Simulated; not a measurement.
The numbers below are computed, except where a source is named.
Md I, configuration [Rn] 5f13 7s2. Code: a radial shooting solver on a logarithmic mesh with Libxc functionals. Model: Dirac Kohn-Sham, LDA (Slater exchange, Perdew-Wang correlation), spin-unpolarised, spherical densities, point nucleus; open shells fill j = l - 1/2 first.

Normalised radial functions P(r) = r R(r) (large component), r in bohr:

r	6s1/2	6p3/2
0.0018	0.1243	0.0047
0.002478	0.1396	0.0083
0.003413	0.1497	0.0143
0.0047	0.1493	0.0243
0.006472	0.1312	0.0400
0.008913	0.0873	0.0635
0.01237	0.0103	0.0965
0.01704	-0.0898	0.1337
0.02347	-0.1855	0.1633
0.03232	-0.2195	0.1599
0.0445	-0.1269	0.0915
0.06129	0.0944	-0.0503
0.08508	0.2962	-0.2010
0.1172	0.2063	-0.1980
0.1613	-0.1954	0.0407
0.2222	-0.4212	0.3000
0.306	0.0013	0.1807
0.4214	0.5736	-0.2819
0.5803	0.3090	-0.4386
0.8056	-0.6378	0.0819
1.109	-1.0937	0.7183
1.528	-0.7987	0.8950
2.104	-0.3260	0.6378
2.897	-0.0738	0.2936
3.99	-0.0083	0.0854
5.539	-0.0003	0.0133
7.628	0.0000	0.0010
10.5	0.0000	0.0000

6s1/2: eigenvalue -61.885 eV, 5 radial nodes at r = 0.0128, 0.0542, 0.140, 0.306, 0.650 bohr, <r> = 1.23 bohr, 90 % of the charge inside 1.75 bohr. 6p3/2: eigenvalue -22.133 eV, 4 radial nodes at r = 0.0554, 0.155, 0.350, 0.776 bohr, <r> = 1.68 bohr, 90 % of the charge inside 2.46 bohr.

The calculation behind this took 0.21 s (wall time) on one thread (processor not recorded).
